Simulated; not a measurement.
One change: `NB(O)O` becomes `OB(O)CF`.

PBE0-D4/def2-TZVP geometries, multiplicity 1. Each molecule was computed in one conformer, which needn't be the lowest.

```json
{"property": "size of the dipole moment (PBE/def2-TZVPP) / D", "`NB(O)O`": "1.93"}
{"property": "HOMO energy (PBE0/def2-TZVPP) / eV", "`NB(O)O`": "-7.59"}
{"property": "HOMO–LUMO gap (PBE0/def2-TZVPP) / eV", "`NB(O)O`": "8.17"}
{"property": "HOMO energy (B3LYP/def2-TZVPP) / eV", "`NB(O)O`": "-7.34"}
{"property": "LUMO energy (PBE/def2-TZVPP) / eV", "`NB(O)O`": "-0.25"}
{"property": "size of the dipole moment (B3LYP/def2-TZVPP) / D", "`NB(O)O`": "1.99"}
```

(1) Give the same properties after the change, and the shifts. (An estimate is asked.)

## Answers

(1) The program gave:
```
                                        property  `OB(O)CF`  shift
  size of the dipole moment (PBE/def2-TZVPP) / D       3.58   1.65
              HOMO energy (PBE0/def2-TZVPP) / eV      -8.84  -1.25
            HOMO–LUMO gap (PBE0/def2-TZVPP) / eV       8.98   0.81
             HOMO energy (B3LYP/def2-TZVPP) / eV      -8.60  -1.26
               LUMO energy (PBE/def2-TZVPP) / eV      -0.71  -0.46
size of the dipole moment (B3LYP/def2-TZVPP) / D       3.71   1.72
```

With PBE0 the HOMO falls by 1.25 eV and the LUMO falls by 0.43 eV, so the gap widens by about 0.82 eV. PBE moves the HOMO by -1.03 eV and ωB97M-V by -1.23 eV. The zero-point energy changes by 8.6 kJ/mol with +3 modes. Dipoles are sizes alone; their direction can turn.

B3LYP here is the variant with VWN-RPA as its local correlation; programs differ in this.

Positive LUMOs are unbound, so they and the gaps depend on the basis.

Wall-clock times of runs on species here (8 to 9 atoms): PBE0-D4/def2-TZVPP single point (2 runs), 2.5 to 3.3 s each; B97M-V/def2-TZVPP single point (2 runs), 6.5 to 12 s each; wB97M-V/def2-TZVPP single point (2 runs), 9 to 12 s each; PBE0-D4/def2-TZVP relaxation (2 runs), 25 to 29 s each; PBE0-D4/def2-TZVP vibrational analysis (2 runs), 2.3 to 2.7 min each. They ran on 2 threads of Arm Neoverse V1 (where recorded). Some hosts were shared, and the program was a development build.
